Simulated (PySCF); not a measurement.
In(H)(Me)2(SH2) (C2H9InS), SMILES S.[CH3][InH][CH3] (of its parts, which are bonded in the computed structure), neutral, multiplicity 1.

The structure is a stationary point at PBE0-D3(BJ)/def2-SVP. The structure was generated by enumeration; whether it is a known compound was not checked. The def2 effective core potentials stand for the cores of In; spin–orbit coupling is left out.

All values below come from r2SCAN/def2-TZVP (PySCF).

Isolated molecule, no solvent.

| Property | Result |
|---|---|
| total energy | -669.96497 hartree |
| highest occupied level | -5.91 eV |
| lowest empty level | -1.05 eV |
| orbital gap | 4.86 eV |
| dipole moment | 2.58 D |
| quadrupole, principal values (traceless, Buckingham form, about the centre of nuclear charge) | -6.16, -3.22, 9.39 D·Å |
| mean static polarisability | 88.7 bohr³ (13.14 Å³) |
| polarisability, principal values | 83.0, 88.1, 94.8 bohr³ |
